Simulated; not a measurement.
Reactions of `CC[SiH2][TeH]`.

Computed with an electronic-structure code on PBE0-D4/def2-TZVP structures; ΔE is electronic, products minus reactants. CBS: MP2 limit from def2 TZ/QZ plus the TZ coupled-cluster correction, frozen cores. This one scheme is used for every species, atoms too. DFT in def2-TZVPP. Open shells (•) are unrestricted, without spin–orbit coupling. Spin–orbit coupling would lower the free atoms: a little for C, Si; strongly for Te. Elements past krypton have def2 core potentials. For Br, In, Se, Te outer-core shells are correlated without core-valence functions, so the limit isn't a true one: a few kJ/mol of doubt a bond, and 10 to 20 or more in all where bonds break to atoms. Scalar relativity is left out up to krypton. One conformer a species, not always the lowest.

| reaction | PBE0-D4 (eV) |
| --- | --- |
| `CC[SiH2][TeH]` + `O[Si]Br` → `CO[Si]Br` + `C[SiH2][TeH]` | 0.42 |
| `CC[SiH2][TeH]` + H₂S → `CC[SiH2]S` + H₂Te | 0.07 |
| `CC[SiH2][TeH]` + `[Cl][Al]([Cl])[SeH]` → `[SeH][SiH2][TeH]` + `C[CH2][Al]([Cl])[Cl]` | 0.58 |
| `CC[SiH2][TeH]` → 2 C• + 8 H• + Si• + Te• | 41.87 |
| `CC[SiH2][TeH]` + `BCl` → `ClB[TeH]` + `CC[SiH3]` | 0.02 |
| `CC[SiH2][TeH]` + `C[Si](O)(F)F` → `C[Si](O)(F)[TeH]` + `CC[SiH2]F` | 0.36 |
| `CC[SiH2][TeH]` + `OB(O)[TeH]` → `CC[Te]B(O)O` + `[SiH3][TeH]` | 0.32 |
| `CC[SiH2][TeH]` + `[CH3][In]([F])[C]#N` → `[CH3][In]([F])[TeH]` + `CC[SiH2]C#N` | -0.77 |
| `CC[SiH2][TeH]` + `O[Si](O)([SiH3])Br` → `CO[Si](O)([SiH3])Br` + `C[SiH2][TeH]` | 0.46 |
| `CC[SiH2][TeH]` + `BSC` → `CSB[TeH]` + `CC[SiH3]` | 0.10 |

Task: Give the CCSD(T)/CBS values in the same order. (Best estimate.)

Result: The calculation gave: 0.44, 0.09, 0.61, 42.04, 0.03, 0.36, 0.25, -0.77, 0.47, 0.08 eV.

Largest T1 diagnostic: 0.015, for `[CH3][In]([F])[C]#N`.

Wall times of runs on species here (3 to 13 atoms): PBE0-D4/def2-TZVPP single point (26 runs), 0.25 to 9.6 s each on 2 to 4 threads, plus one NVIDIA H100 GPU for 2 of the runs; PBE0-D4/def2-TZVP vibrational analysis (22 runs), 1.5 s to 4.8 min each on 2 to 4 threads, plus one NVIDIA H100 GPU for one of the runs. They ran on various AMD EPYC, Arm Neoverse and Intel Xeon processors (where recorded). Some hosts and some GPUs were shared, so the times are rough. The program was a development build.
